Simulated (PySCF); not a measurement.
## La(CH3)3 at several levels of theory

Computed with PySCF 2.14.0 (density fitting, no spin-orbit coupling) at the geometry relaxed with r2SCAN:

```xyz
13
La(CH3)3 (singlet)
La    0.0000    0.0000    0.9964
C     2.2752    0.0011   -0.0189
H     2.3442    0.7698   -0.8151
H     3.1030    0.2134    0.6885
H     2.5140   -0.9694   -0.4991
C    -1.1386    1.9699   -0.0189
H    -1.8388    1.6452   -0.8151
H    -1.7363    2.5806    0.6885
H    -0.4175    2.6618   -0.4991
C    -1.1367   -1.9710   -0.0189
H    -0.5054   -2.4150   -0.8151
H    -1.3667   -2.7939    0.6885
H    -2.0965   -1.6925   -0.4991
```

| level | basis | state | HOMO (eV) | gap (eV) | charge on La1 (e) | population of f-type functions on La1 (polarisation alone where 4f lies in the core) | dipole about the centre of mass (D) | largest force component (eV/Å) |
| --- | --- | --- | --- | --- | --- | --- | --- | --- |
| r2SCAN | La lcecp-1-SVP with ECP46, C def2-SVP, H def2-SVP | singlet | -5.06 | 3.32 | 1.13 | 0.04 | 4.87 | 0.02 |
| PBE | the same | singlet | -4.89 | 2.75 | 0.96 | 0.04 | 4.45 | 0.19 |
| r2SCAN | La x2c-SVPall, C x2c-SVPall, H x2c-SVPall | singlet | -5.09 | 3.34 | 1.01 | 0.11 | 4.89 | 0.39 |

In the lcecp rows the 4f levels are missing from HOMO and gap, and the state counts the valence alone.

Charges are Mulliken's, which hang on the basis. The relaxation used the grid (50, 194), these runs (75, 302) or, all-electron (x2c bases, spin-free X2C Hamiltonian), (99, 590).

Question: A further run in the first row's basis gives HOMO (eV) -8.33, gap (eV) 8.42, charge on La1 (e) 1.20, population of f-type functions on La1 (polarisation alone where 4f lies in the core) 0.04, dipole about the centre of mass (D) 5.56, largest force component (eV/Å) 0.96. Which level was it?
A. CAM-B3LYP
B. wB97X
C. B3LYP

Answer: B. The others give HOMO -5.82 eV (B3LYP); -7.33 eV (CAM-B3LYP).

In the first row's basis the gap widens with exact exchange: 2.8 to 3.3 eV for PBE, r2SCAN (none); 4.0 eV for B3LYP (a fixed share); 6.3 to 8.4 eV for CAM-B3LYP, wB97X (rising or full at long range).

No frequency check is given that shows the relaxed geometry to be a minimum.

Cost: 6 timed runs behind this (inputs of 13 atoms) took 13 s to 1.9 min of wall time each (median 16 s), on 2 threads of Intel Xeon Platinum 8259CL (Skylake/Cascade Lake). The hosts were shared with other jobs.
